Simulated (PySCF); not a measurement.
Ground-state electric properties of a mixed set of molecules.

All values: PBE0/def2-SVPD (PySCF) at GFN2-xTB geometries, gas phase, one conformer each. Core orbitals are frozen in the response; Δα² is half the sum of the squared differences of the principal polarisabilities.

(1) Rank by mean static polarisability, lowest first.
A. `C#CCn1ncc([SiH3])n1`
B. `C=C[Si@@H]1O[SiH2][SiH2][SiH2]1`
C. `C(C[SiH2]C)#C`
D. `O[C@H](CF)C(F)F`
E. `[SiH3]C[Si@@H]1CCN1`
F. `C#C/C(Cl)=C/C(F)(F)F`

(2) Rank by polarisability anisotropy Δα, highest first.
A. `[CH2:1]=[CH:2][Si@@H:3]1[O:4][SiH2:5][SiH2:6][SiH2:7]1` with C1–C2–Si3–O4 12°
B. `CC#CC#CC(Cl)(Cl)Cl`
C. `[CH:1]#[C:2][CH2:3][n:4]1[n:5][cH:6][c:7]([SiH3:8])[n:9]1` with C2–C3–N4–N5 -86°
D. `[CH:1]#[C:2][CH2:3][SiH2:4][CH3:5]` with C2–C3–Si4–C5 59°
E. `C#C/C(Cl)=C/C(F)(F)F`
F. `[SiH3:1][CH2:2][Si@@H:3]1[CH2:4][CH2:5][NH:6]1` with Si1–C2–Si3–C4 39°, C2–Si3–C4–C5 -118°, Si3–C4–C5–N6 8°, C4–C5–N6–Si3 -10°, C2–Si3–N6–C5 127°

Answers

(1) D (6.69 Å³), C (10.88 Å³), F (11.47 Å³), E (14.00 Å³), A (15.16 Å³), B (20.27 Å³).

(2) B (17.76 Å³), E (7.28 Å³), C (6.69 Å³), A (4.95 Å³), D (3.80 Å³), F (3.06 Å³).

All values together:

| SMILES | formula | μ (D) | HOMO (eV) | LUMO (eV) | α (Å³) | Δα (Å³) | electrons | α per electron (Å³) |
| --- | --- | --- | --- | --- | --- | --- | --- | --- |
| CC#CC#CC(Cl)(Cl)Cl | C6H3Cl3 | 4.19 | -7.63 | -1.71 | 19.51 | 17.76 | 90 | 0.217 |
| C=C[Si@@H]1O[SiH2][SiH2][SiH2]1 | C2H10OSi4 | 0.78 | -7.43 | -0.96 | 20.27 | 4.95 | 86 | 0.236 |
| C#CC[SiH2]C | C4H8Si | 0.72 | -7.39 | 0.55 | 10.88 | 3.80 | 46 | 0.236 |
| C#C/C(Cl)=C/C(F)(F)F | C5H2ClF3 | 3.26 | -8.04 | -2.25 | 11.47 | 7.28 | 76 | 0.151 |
| C#CCn1ncc([SiH3])n1 | C5H7N3Si | 0.49 | -7.80 | -0.55 | 15.16 | 6.69 | 72 | 0.211 |
| [SiH3]C[Si@@H]1CCN1 | C3H11NSi2 | 0.77 | -6.54 | 0.42 | 14.00 | 3.06 | 64 | 0.219 |
| O[C@H](CF)C(F)F | C3H5F3O | 0.91 | -8.77 | 0.39 | 6.69 | 0.76 | 58 | 0.115 |
| C#C[C@@H]1C=C1C(Cl)(Cl)Cl | C6H3Cl3 | 1.73 | -7.70 | -1.69 | 16.25 | 5.14 | 90 | 0.181 |

Conformers: `[CH2:1]=[CH:2][Si@@H:3]1[O:4][SiH2:5][SiH2:6][SiH2:7]1` with C1–C2–Si3–O4 12°; `[CH:1]#[C:2][CH2:3][SiH2:4][CH3:5]` with C2–C3–Si4–C5 59°; `[CH:1]#[C:2][CH2:3][n:4]1[n:5][cH:6][c:7]([SiH3:8])[n:9]1` with C2–C3–N4–N5 -86°; `[SiH3:1][CH2:2][Si@@H:3]1[CH2:4][CH2:5][NH:6]1` with Si1–C2–Si3–C4 39°, C2–Si3–C4–C5 -118°, Si3–C4–C5–N6 8°, C4–C5–N6–Si3 -10°, C2–Si3–N6–C5 127°; `[OH:1][C@H:2]([CH2:3][F:4])[CH:5]([F:6])[F:7]` with H–O1–C2–C3 -48°, O1–C2–C3–F4 66°, O1–C2–C5–F6 81°.

**Question.** How closely does the mean polarisability follow the number of electrons in this set?

**Answer.** The correlation coefficient is 0.78; α per electron runs from 0.115 to 0.236 Å³.

Timing: 8 timed runs behind this (TDDFT PBE0/def2-SVPD; inputs of 11 to 17 atoms) took 39 s to 2.6 min of wall time each (median 60 s), on one thread of various Arm Neoverse and Intel Xeon processors (where recorded). Some hosts were shared with other jobs.
